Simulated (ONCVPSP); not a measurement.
# LDA (Perdew-Zunger) ONCV dataset for Es, scalar-relativistic all-electron reference.

```json
{"Element": "einsteinium (Es)", "Generator": "ONCVPSP 4.0.1", "Type": "optimised norm-conserving Vanderbilt (ONCV)", "Functional": "LDA (Perdew-Zunger)", "Relativity": "scalar-relativistic", "Frozen core": "[Xe] 4f14 5d10", "Valence charge": "21", "Reference configuration": "5f11 6s2 6p6 6d0.5 7s1.5", "Partial waves": "6s+7s: rc 2.35 bohr, ncon 3, nbas 7, qcut 6.7 1/bohr, 2 projectors; 6p: rc 1.75 bohr, ncon 3, nbas 6, qcut 4.5 1/bohr, 1 projector; 6d: rc 3.30 bohr, ncon 4, nbas 8, qcut 4 1/bohr, 2 projectors, debl 1.9 Ha; 5f: rc 1.35 bohr, ncon 4, nbas 9, qcut 10.5 1/bohr, local", "Local potential": "the f channel", "Core correction": "Teter function, fcfact 5, rcfact 1.6"}
```

All-electron outer shells of the reference configuration (LDA (Perdew-Zunger), scalar-relativistic, ld1.x):

| shell | level (eV) | outermost node (bohr) | outermost maximum (bohr) |
| --- | --- | --- | --- |
| 5d | -131.43 | 0.38 | 0.69 |
| 6s | -58.35 | 0.67 | 1.15 |
| 6p | -24.67 | 0.77 | 1.43 |
| 5f | -4.61 | 0.38 | 0.84 |
| 7s | -4.25 | 1.53 | 3.21 |
| 6d | -0.84 | 0.93 | 2.44 |

Does the generator finish with these settings?

Yes, a potential is produced and its reference levels are reproduced.

Estimate the cutoffs (Ha) at which the residual kinetic energy of the hardest occupied pseudo-wave falls to 1 and 0.1 mHa per electron.

53 Ha and 126 Ha.

Does the potential have ghost states?

Ghosts flagged at negative energy: s at -205.1 eV, p at -83.6 eV; GHOST(+) flagged for d at 402.2 eV. A true bound ghost makes a file unfit for plane-wave use.

Which valence shell sets the plane-wave cutoff?

5f: 53 Ha for 1 mHa per electron, against 25 Ha for 6p.

Its largest configuration-test error is -3.5 meV (5f11 6s2 6p6 6d0 7s1). 2 of 4 tests not solved or not reliable.

Time and hardware: the ONCVPSP run behind this needed 3.6 s of wall time on one thread (processor not recorded).
